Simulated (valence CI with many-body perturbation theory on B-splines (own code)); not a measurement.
## Which ion has this spectrum?

A relativistic CI+MBPT calculation for an atom or ion with 7 electrons gives these levels (× 10³ cm⁻¹):

| J | Parity | E | g |
| --- | --- | --- | --- |
| 3/2 | odd | 0.00 | 1.27 |
| 3/2 | odd | 46091 | 1.41 |
| 5/2 | odd | 46240 | 1.13 |
| 1/2 | odd | 46965 | 0.56 |
| 5/2 | even | 50640 | 1.40 |
| 1/2 | even | 51967 | 1.92 |
| 3/2 | even | 51982 | 1.14 |
| 3/2 | odd | 93276 | 1.26 |
| 3/2 | even | 97159 | 1.57 |
| 5/2 | even | 97500 | 1.25 |
| 1/2 | even | 98446 | 1.30 |
| 3/2 | even | 98455 | 0.96 |
| 3/2 | odd | 103478 | 1.27 |
| 1/2 | even | 124553 | 1.96 |

The energies are calculated, and their last digits are not significant.

Q: Which is it?
A. Md94+
B. Cf91+
C. Bk90+
D. Es92+

A: D. Es92+, ground level (2s^2 2p1/2^2 2p3/2) J=3/2.

Run time: the calculation behind this needed 3 min on one thread of Arm Neoverse V1. The host was shared with other jobs.
